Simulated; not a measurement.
Total energies of CH26Sn15, a nanocrystal cut from the lattice of tin (1 of the caps CH3) from the program at PBE-D4/def2-SVP, gas phase (1 Eh = 27.2114 eV = 2625.5 kJ/mol). The reference geometry is relaxed at PBE-D4/def2-SVP.

Cartesian coordinates in Å:
```
Sn 4.553 -1.963 1.606
Sn -1.373 2.495 -3.987
Sn 1.559 0.276 -1.195
Sn 2.019 1.512 3.220
Sn -0.947 3.760 0.422
Sn -1.863 -0.513 1.832
Sn 1.107 -2.765 4.618
Sn -4.824 1.751 -0.966
Sn 2.872 -2.155 -0.642
Sn 3.154 -0.992 3.850
Sn -0.126 0.031 -3.442
Sn -2.744 3.487 -1.735
Sn -0.845 -3.023 2.608
Sn -3.842 -0.760 -0.159
Sn 0.198 1.260 1.073
C 1.007 -0.708 -5.160
H 5.281 -3.500 1.965
H 5.845 -0.863 1.233
H -2.466 2.361 -5.334
H -0.158 3.651 -4.447
H 2.800 1.444 -1.567
H 3.268 2.644 2.792
H 1.200 2.165 4.608
H 0.313 4.888 0.017
H -1.773 4.402 1.811
H -2.625 0.188 3.235
H 1.773 -4.317 5.028
H 0.340 -2.147 6.050
H -5.971 1.565 -2.259
H -5.679 2.455 0.372
H 3.793 -2.651 -2.033
H 1.683 -3.389 -0.367
H 4.272 -0.811 5.177
H 1.496 -1.664 -4.888
H 0.318 -0.874 -6.011
H 1.777 0.033 -5.447
H -1.353 -1.142 -3.059
H -3.430 5.043 -2.121
H -0.152 -3.805 1.223
H -2.144 -4.037 3.164
H -3.165 -1.589 -1.524
H -5.145 -1.744 0.441
```

```tsv
state	geometry	energy (Eh)
charge 0 singlet	reference	-3268.30881
charge 1 doublet	reference	-3268.04659
charge 1 doublet	relaxed at PBE-D4/def2-SVP	-3268.05649
charge -1 doublet	reference	-3268.36268
free Sn atom (triplet)	–	-214.24400
free C atom (triplet)	–	-37.75124
free H atom (doublet)	–	-0.49863
```

In the def2 sets Sn takes a core potential; there is no spin–orbit coupling. Single mean-field runs in def2-SVP are fitted with def2-universal-jkfit.

Work out the vertical ionisation energy to the doublet.

E(charge 1 doublet) − E(charge 0 singlet) = -3268.04659 − (-3268.30881) = 0.26222 Eh = 7.14 eV. For comparison, −ε of the highest occupied level is 5.72 eV at this level, 1.42 eV less.

Work out the vertical electron affinity, to the doublet.

E(charge 0 singlet) − E(charge -1 doublet) = -3268.30881 − (-3268.36268) = 0.05387 Eh = 1.47 eV. The basis lacks diffuse functions, which makes affinities too small.

Give the fundamental gap IE − EA, the Mulliken electronegativity (IE + EA)/2 and the hardness (IE − EA)/2.

From the values in Eh: IE − EA = 0.26222 − 0.05387 = 0.20835 Eh = 5.67 eV; (IE + EA)/2 = 4.30 eV; (IE − EA)/2 = 2.83 eV. The HOMO–LUMO gap of the same run is 3.00 eV, 2.67 eV smaller than the fundamental gap.

How much does the charge 1 doublet relax, and what is the adiabatic ionisation energy?

Relaxation: -3268.04659 − (-3268.05649) = 0.00990 Eh = 0.27 eV. Adiabatic ionisation energy: 0.25232 Eh = 6.87 eV, without zero-point energy. 

What is the binding energy per atom against free atoms?

Atoms: 15 × (-214.24400) + 1 × (-37.75124) + 26 × (-0.49863) = -3264.37562 Eh. Binding: -3264.37562 − (-3268.30881) = 3.93319 Eh = 107.03 eV, or 2.55 eV for each of 42 atoms (no zero-point energy, no counterpoise term).

Timing: 4 timed runs behind this (PBE-D4/def2-SVP single point; inputs of 42 atoms) took 7 to 8.5 s of wall time each, on one NVIDIA H100 GPU, with 2 threads of AMD EPYC 7R13. Launch command: `dft run in.yaml --threads 2 --pin off --events-out ev --progress --plain --max-ram 20480MiB --backend cuda --devices 0, --max-vram 18GiB`. The hosts and some GPUs were shared, so the times are rough. The program was a development build.
